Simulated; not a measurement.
def2 core potentials replace the inner electrons of Sn.

Species: adamantane-like cage (HSn)3(allylSn)S6 (charge 0, multiplicity 1).

Calculation: PBE0-D3(BJ)/def2-SVP. No frequencies were computed at this level.

Input:
```yaml
crystal:
  periodic: [false, false, false]
  atoms:
    - { symbol: Sn, position_ang: [0.798727, 0.004585, 0.30513] }
    - { symbol: Sn, position_ang: [0.318225, -2.778623, -2.475656] }
    - { symbol: Sn, position_ang: [-2.177737, 0.168444, -2.292916] }
    - { symbol: Sn, position_ang: [-2.217504, -2.56301, 0.439694] }
    - { symbol: S, position_ang: [1.991473, -1.544125, -1.233028] }
    - { symbol: S, position_ang: [-0.620662, 1.532823, -1.030297] }
    - { symbol: S, position_ang: [-0.672189, -1.306805, 1.815716] }
    - { symbol: S, position_ang: [-3.672728, -1.083378, -0.835041] }
    - { symbol: S, position_ang: [-1.064015, -4.144288, -1.009499] }
    - { symbol: S, position_ang: [-1.037619, -1.305721, -3.859835] }
    - { symbol: H, position_ang: [1.13902, -3.852072, -3.541559] }
    - { symbol: H, position_ang: [-3.167145, 1.222526, -3.225421] }
    - { symbol: H, position_ang: [-3.224509, -3.491687, 1.481599] }
    - { symbol: C, position_ang: [2.213371, 1.272692, 1.593579] }
    - { symbol: C, position_ang: [1.790558, 2.655439, 1.51948] }
    - { symbol: C, position_ang: [0.943603, 3.206915, 2.387027] }
    - { symbol: H, position_ang: [3.187429, 1.068158, 1.165123] }
    - { symbol: H, position_ang: [2.095076, 0.82065, 2.572982] }
    - { symbol: H, position_ang: [2.186724, 3.239723, 0.701019] }
    - { symbol: H, position_ang: [0.528986, 2.635128, 3.200999] }
    - { symbol: H, position_ang: [0.660711, 4.242325, 2.321303] }
basis:
  gaussian: { orbitals: def2-svp }
hamiltonian:
  xc: pbe0
  dispersion: d3bj
relax:
  max_steps: 150
```

Output:

```
[...]
these checks for a lower state are left out or cut short: starts, cluster_reference, orbital_swaps, neighbouring_geometries, increment
3427 factors; integrals over basis functions are off by at most 4.7e-4 eV
mean field -91539.60194133 eV, -3364.0183235731 hartree, gradient 2.2e-5 eV, S^2 0.000000; 0 other end points of the search recorded, 0 dependent functions left out
reference -91539.60199367 eV, -3364.0183254967 hartree; 105, 105 occupied and 189, 189 virtual orbitals, 3427 factors
relax step  38: F+E_penalty+E_count = -91540.93927668 eV  Δ(F+E_penalty+E_count) = +2.615e-3 eV  max|allowed force component| = 1.914e-1 eV/Å  Δτ_max = 0.1406 Å  (32 SCF iters, rejected (line search))
these checks for a lower state are left out or cut short: starts, cluster_reference, orbital_swaps, neighbouring_geometries, increment
3427 factors; integrals over basis functions are off by at most 4.3e-4 eV
mean field -91539.60164664 eV, -3364.0183127437 hartree, gradient 1.9e-5 eV, S^2 0.000000; 0 other end points of the search recorded, 0 dependent functions left out
reference -91539.60169888 eV, -3364.0183146632 hartree; 105, 105 occupied and 189, 189 virtual orbitals, 3427 factors
relax step  39: F+E_penalty+E_count = -91540.94029264 eV  Δ(F+E_penalty+E_count) = +1.599e-3 eV  max|allowed force component| = 9.028e-2 eV/Å  Δτ_max = 0.0702 Å  (32 SCF iters, rejected (line search))
these checks for a lower state are left out or cut short: starts, cluster_reference, orbital_swaps, neighbouring_geometries, increment
3427 factors; integrals over basis functions are off by at most 4.2e-4 eV
mean field evaluation 288: about -91539.6028 eV, gradient 7.6e-4 eV
mean field -91539.60283696 eV, -3364.0183564869 hartree, gradient 1.8e-5 eV, S^2 0.000000; 0 other end points of the search recorded, 0 dependent functions left out
reference -91539.60288935 eV, -3364.0183584121 hartree; 105, 105 occupied and 189, 189 virtual orbitals, 3427 factors
relax step  40: F+E_penalty+E_count = -91540.94022166 eV  Δ(F+E_penalty+E_count) = +1.670e-3 eV  max|allowed force component| = 9.900e-2 eV/Å  Δτ_max = 0.0342 Å  (33 SCF iters, rejected (line search))
these checks for a lower state are left out or cut short: starts, cluster_reference, orbital_swaps, neighbouring_geometries, increment
3427 factors; integrals over basis functions are off by at most 4.1e-4 eV
mean field -91539.60494176 eV, -3364.0184338369 hartree, gradient 1.4e-5 eV, S^2 0.000000; 0 other end points of the search recorded, 0 dependent functions left out
reference -91539.60499407 eV, -3364.0184357593 hartree; 105, 105 occupied and 189, 189 virtual orbitals, 3427 factors
relax step  41: F+E_penalty+E_count = -91540.94305782 eV  Δ(F+E_penalty+E_count) = -1.166e-3 eV  max|allowed force component| = 2.093e-2 eV/Å  Δτ_max = 0.0171 Å  (27 SCF iters, accepted)
these checks for a lower state are left out or cut short: starts, cluster_reference, orbital_swaps, neighbouring_geometries, increment
3427 factors; integrals over basis functions are off by at most 4.4e-4 eV
mean field -91539.60552564 eV, -3364.0184552941 hartree, gradient 1.8e-5 eV, S^2 0.000000; 0 other end points of the search recorded, 0 dependent functions left out
reference -91539.60557792 eV, -3364.0184572152 hartree; 105, 105 occupied and 189, 189 virtual orbitals, 3427 factors
relax step  42: F+E_penalty+E_count = -91540.94380591 eV  Δ(F+E_penalty+E_count) = -7.481e-4 eV  max|allowed force component| = 2.080e-2 eV/Å  Δτ_max = 0.0713 Å  (31 SCF iters, accepted)
these checks for a lower state are left out or cut short: starts, cluster_reference, orbital_swaps, neighbouring_geometries, increment
3427 factors; integrals over basis functions are off by at most 4.8e-4 eV
mean field -91539.60565787 eV, -3364.0184601535 hartree, gradient 2.0e-5 eV, S^2 0.000000; 0 other end points of the search recorded, 0 dependent functions left out
reference -91539.60571014 eV, -3364.0184620743 hartree; 105, 105 occupied and 189, 189 virtual orbitals, 3427 factors
relax step  43: F+E_penalty+E_count = -91540.94398974 eV  Δ(F+E_penalty+E_count) = -1.838e-4 eV  max|allowed force component| = 6.724e-2 eV/Å  Δτ_max = 0.1140 Å  (31 SCF iters, accepted)
these checks for a lower state are left out or cut short: starts, cluster_reference, orbital_swaps, neighbouring_geometries, increment
3427 factors; integrals over basis functions are off by at most 4.8e-4 eV
mean field -91539.60592034 eV, -3364.0184697990 hartree, gradient 1.1e-5 eV, S^2 0.000000; 0 other end points of the search recorded, 0 dependent functions left out
reference -91539.60597260 eV, -3364.0184717196 hartree; 105, 105 occupied and 189, 189 virtual orbitals, 3427 factors
relax step  44: F+E_penalty+E_count = -91540.94447545 eV  Δ(F+E_penalty+E_count) = -4.857e-4 eV  max|allowed force component| = 3.130e-2 eV/Å  Δτ_max = 0.0175 Å  (27 SCF iters, accepted)
these checks for a lower state are left out or cut short: starts, cluster_reference, orbital_swaps, neighbouring_geometries, increment
3427 factors; integrals over basis functions are off by at most 4.8e-4 eV
mean field evaluation 320: about -91539.6059 eV, gradient 2.2e-4 eV
mean field -91539.60590439 eV, -3364.0184692129 hartree, gradient 1.8e-5 eV, S^2 0.000000; 0 other end points of the search recorded, 0 dependent functions left out
reference -91539.60595664 eV, -3364.0184711330 hartree; 105, 105 occupied and 189, 189 virtual orbitals, 3427 factors
relax step  45: F+E_penalty+E_count = -91540.94471580 eV  Δ(F+E_penalty+E_count) = -2.403e-4 eV  max|allowed force component| = 2.546e-2 eV/Å  Δτ_max = 0.0247 Å  (34 SCF iters, accepted)
these checks for a lower state are left out or cut short: starts, cluster_reference, orbital_swaps, neighbouring_geometries, increment
3427 factors; integrals over basis functions are off by at most 5.2e-4 eV
mean field -91539.60589263 eV, -3364.0184687807 hartree, gradient 1.8e-5 eV, S^2 0.000000; 0 other end points of the search recorded, 0 dependent functions left out
reference -91539.60594487 eV, -3364.0184707004 hartree; 105, 105 occupied and 189, 189 virtual orbitals, 3427 factors
relax step  46: F+E_penalty+E_count = -91540.94492389 eV  Δ(F+E_penalty+E_count) = -2.081e-4 eV  max|allowed force component| = 2.268e-2 eV/Å  Δτ_max = 0.0823 Å  (31 SCF iters, accepted)
these checks for a lower state are left out or cut short: starts, cluster_reference, orbital_swaps, neighbouring_geometries, increment
3427 factors; integrals over basis functions are off by at most 6.0e-4 eV
mean field -91539.60022756 eV, -3364.0182605931 hartree, gradient 1.6e-5 eV, S^2 0.000000; 0 other end points of the search recorded, 0 dependent functions left out
reference -91539.60027975 eV, -3364.0182625110 hartree; 105, 105 occupied and 189, 189 virtual orbitals, 3427 factors
relax step  47: F+E_penalty+E_count = -91540.93905075 eV  Δ(F+E_penalty+E_count) = +5.873e-3 eV  max|allowed force component| = 1.640e-1 eV/Å  Δτ_max = 0.1946 Å  (31 SCF iters, rejected (line search))
these checks for a lower state are left out or cut short: starts, cluster_reference, orbital_swaps, neighbouring_geometries, increment
3427 factors; integrals over basis functions are off by at most 5.3e-4 eV
mean field -91539.60511350 eV, -3364.0184401483 hartree, gradient 1.8e-5 eV, S^2 0.000000; 0 other end points of the search recorded, 0 dependent functions left out
reference -91539.60516565 eV, -3364.0184420647 hartree; 105, 105 occupied and 189, 189 virtual orbitals, 3427 factors
relax step  48: F+E_penalty+E_count = -91540.94474684 eV  Δ(F+E_penalty+E_count) = +1.771e-4 eV  max|allowed force component| = 3.145e-2 eV/Å  Δτ_max = 0.0372 Å  (33 SCF iters, rejected (line search))
these checks for a lower state are left out or cut short: starts, cluster_reference, orbital_swaps, neighbouring_geometries, increment
3427 factors; integrals over basis functions are off by at most 5.1e-4 eV
mean field -91539.60515614 eV, -3364.0184417152 hartree, gradient 1.8e-5 eV, S^2 0.000000; 0 other end points of the search recorded, 0 dependent functions left out
reference -91539.60520838 eV, -3364.0184436350 hartree; 105, 105 occupied and 189, 189 virtual orbitals, 3427 factors
relax step  49: F+E_penalty+E_count = -91540.94406477 eV  Δ(F+E_penalty+E_count) = +8.591e-4 eV  max|allowed force component| = 7.149e-2 eV/Å  Δτ_max = 0.0177 Å  (33 SCF iters, rejected (line search))
these checks for a lower state are left out or cut short: starts, cluster_reference, orbital_swaps, neighbouring_geometries, increment
3427 factors; integrals over basis functions are off by at most 5.2e-4 eV
mean field evaluation 352: about -91539.4811 eV, gradient 5.0e-1 eV
mean field -91539.60595164 eV, -3364.0184709495 hartree, gradient 1.4e-5 eV, S^2 0.000000; 0 other end points of the search recorded, 0 dependent functions left out
reference -91539.60600386 eV, -3364.0184728683 hartree; 105, 105 occupied and 189, 189 virtual orbitals, 3427 factors
relax step  50: F+E_penalty+E_count = -91540.94514672 eV  Δ(F+E_penalty+E_count) = -2.228e-4 eV  max|allowed force component| = 4.965e-3 eV/Å  Δτ_max = 0.0084 Å  (26 SCF iters, accepted)
these checks for a lower state are left out or cut short: starts, cluster_reference, orbital_swaps, neighbouring_geometries, increment
3427 factors; integrals over basis functions are off by at most 5.3e-4 eV
mean field -91539.60594597 eV, -3364.0184707410 hartree, gradient 1.8e-5 eV, S^2 0.000000; 0 other end points of the search recorded, 0 dependent functions left out
reference -91539.60599817 eV, -3364.0184726592 hartree; 105, 105 occupied and 189, 189 virtual orbitals, 3427 factors
relax step  51: F+E_penalty+E_count = -91540.94521734 eV  Δ(F+E_penalty+E_count) = -7.062e-5 eV  max|allowed force component| = 5.683e-3 eV/Å  Δτ_max = 0.0283 Å  (33 SCF iters, accepted)
these checks for a lower state are left out or cut short: starts, cluster_reference, orbital_swaps, neighbouring_geometries, increment
3427 factors; integrals over basis functions are off by at most 5.5e-4 eV
mean field -91539.60597023 eV, -3364.0184716325 hartree, gradient 1.8e-5 eV, S^2 0.000000; 0 other end points of the search recorded, 0 dependent functions left out
reference -91539.60602241 eV, -3364.0184735499 hartree; 105, 105 occupied and 189, 189 virtual orbitals, 3427 factors
relax step  52: F+E_penalty+E_count = -91540.94525576 eV  Δ(F+E_penalty+E_count) = -3.842e-5 eV  max|allowed force component| = 1.536e-2 eV/Å  Δτ_max = 0.0440 Å  (33 SCF iters, accepted)
these checks for a lower state are left out or cut short: starts, cluster_reference, orbital_swaps, neighbouring_geometries, increment
3427 factors; integrals over basis functions are off by at most 5.5e-4 eV
mean field -91539.60599898 eV, -3364.0184726891 hartree, gradient 8.5e-5 eV, S^2 0.000000; 0 other end points of the search recorded, 0 dependent functions left out
reference -91539.60605116 eV, -3364.0184746067 hartree; 105, 105 occupied and 189, 189 virtual orbitals, 3427 factors
relax step  53: F+E_penalty+E_count = -91540.94527665 eV  Δ(F+E_penalty+E_count) = -2.089e-5 eV  max|allowed force component| = 9.379e-3 eV/Å  Δτ_max = 0.0041 Å  (23 SCF iters, accepted)
3427 factors; integrals over basis functions are off by at most 5.5e-4 eV
mean field evaluation 384: about -91539.4828 eV, gradient 3.2e-1 eV
mean field -91539.60599898 eV, -3364.0184726891 hartree, gradient 8.5e-5 eV, S^2 0.000000; 1 other end points of the search recorded, 0 dependent functions left out
reference -91539.60605116 eV, -3364.0184746067 hartree; 105, 105 occupied and 189, 189 virtual orbitals, 3427 factors
Total energy: -91540.94532883 eV, -3364.0676921534 hartree
Atom 0 at     0.753496     0.199122    -0.011948 Å, force     0.001871     0.000957     0.000239 eV/Å
Atom 1 at     0.339178    -2.919717    -2.169631 Å, force     0.000584    -0.000080     0.000009 eV/Å
Atom 2 at    -2.004215     0.046422    -2.639314 Å, force    -0.000436     0.000493    -0.001027 eV/Å
Atom 3 at    -2.241540    -2.089792     0.502872 Å, force    -0.000684    -0.000543     0.000919 eV/Å
Atom 4 at     2.023050    -1.554210    -1.104141 Å, force    -0.000675     0.000661     0.000191 eV/Å
Atom 5 at    -0.448471     1.576050    -1.604273 Å, force    -0.000150    -0.001050     0.000539 eV/Å
Atom 6 at    -0.713862    -0.666214     1.711708 Å, force    -0.000088     0.000287    -0.001184 eV/Å
Atom 7 at    -3.603320    -0.841660    -1.059154 Å, force     0.000833    -0.000328    -0.000630 eV/Å
Atom 8 at    -1.134042    -3.959570    -0.560116 Å, force    -0.000268     0.000646     0.000090 eV/Å
Atom 9 at    -0.876314    -1.704010    -3.869875 Å, force    -0.000167    -0.000376     0.000737 eV/Å
Atom 10 at     1.157719    -4.184942    -2.969606 Å, force    -0.000420     0.000235    -0.000032 eV/Å
Atom 11 at    -2.896454     0.943208    -3.783994 Å, force    -0.000076    -0.000172    -0.000012 eV/Å
Atom 12 at    -3.313270    -2.756708     1.650577 Å, force     0.000070    -0.000244    -0.000216 eV/Å
Atom 13 at     2.137433     1.500801     1.019929 Å, force     0.003580     0.005267     0.003043 eV/Å
Atom 14 at     1.377142     2.572806     1.710887 Å, force    -0.000604    -0.002433     0.008838 eV/Å
Atom 15 at     1.057806     2.570031     3.009181 Å, force     0.007448     0.000011    -0.009379 eV/Å
Atom 16 at     2.825237     1.879465     0.249156 Å, force    -0.005763    -0.002253     0.005869 eV/Å
Atom 17 at     2.691566     0.849472     1.712552 Å, force    -0.005409     0.004226    -0.004533 eV/Å
Atom 18 at     1.027734     3.400515     1.081257 Å, force     0.001866    -0.006604     0.005117 eV/Å
Atom 19 at     1.370527     1.759264     3.675481 Å, force    -0.003718     0.006948    -0.006177 eV/Å
Atom 20 at     0.470396     3.379363     3.448849 Å, force     0.002205    -0.005648    -0.002401 eV/Å
Dipole moment:     0.176221     0.171925     0.138965 e Å
```

Cost: very roughly 100 core-minutes.
